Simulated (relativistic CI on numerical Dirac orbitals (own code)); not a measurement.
Computed by Dirac-Coulomb-Breit CI, separate exchange-only KLI orbitals for each configuration, model QED (radiative potential, 1s self-energy scaled to tabulated hydrogen-like ionisation energies), unscaled Slater integrals (own radial code, finite nucleus).

The strongest absorption lines from the ground level of an ion, among the configurations computed and to levels below about 191 eV (vacuum wavelength in Å, gf): 74.914 (1.2), 76.614 (0.71), 78.368 (0.55), 79.175 (0.27), 79.378 (0.28), 81.318 (0.31), 82.706 (0.23), 84.714 (0.12).

Which ion is it?
A. Lr XXX
B. Md XXVIII
C. Md XXVI
D. Es XXVI

B. Md XXVIII has 74 electrons and the ground level 5s²5p⁶5d⁶ ³F4; the strongest line goes to 5s²5p⁶5d⁵5f ³G°5. The pattern of lines fixes the number of electrons, and along that sequence the line energies rise steadily with the charge (about as its square where n changes within one kind of shell, about linearly where n is kept but much faster in heavy ions where fine structure, which grows about as Z⁴, sets the gap, and irregularly where shells cross), which fixes Z. Configurations outside the model, such as inner-shell arrays, can give stronger lines. At this charge energies of transitions that change n are usually good to better than 1 %, and those within a shell (Δn = 0) to a few per cent. Terms inside the open d or f shell come out 10 to 20 % too wide with unscaled integrals.

LS names give the leading component of a level, which can be under half, so a name can repeat, a term be missing and a line seem to break the LS rules.

The calculation behind this took 2.8 s of wall time on one thread (processor not recorded).
